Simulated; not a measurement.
Final energies of iodine monochloride in kcal/mol relative to the state "singlet", each level at its own relaxed geometry (unnamed code in def2-TZVP with def2 ECPs; open shells unrestricted; singlets unrestricted at PBE, unrestricted at r2SCAN, unrestricted at B3LYP (VWN5), unrestricted at PBE0). Multiplicity 5 is not shown (unconverged, doubtful, dissociated or too high). An optimiser finds the nearest stationary point, so a lower structure may exist.

The multiplicity alone is fixed; the levels may sit in different spatial states of the open shells.

The structure taken as zero, at PBE0/def2-TZVP with def2 ECPs:

```xyz
2

Cl     1.1558    -0.0115     0.0067
I     -1.1558     0.0115    -0.0067
```
Charge 0, spin multiplicity 1.

| state | ends at PBE0 as | PBE | r2SCAN | B3LYP (VWN5) | PBE0 |
|---|---|---|---|---|---|
| triplet | bonds of the start (C∞v) | 31.8 | 31.7 | 33.2 | [?] |
| singlet | bonds of the start (C∞v) | 0.0 | 0.0 | 0.0 | 0.0 |

Question: Estimate the withheld PBE0 energies.

Answer: 
- triplet, PBE0: 36.1

Spin–orbit coupling is left out, which matters for heavy atoms.
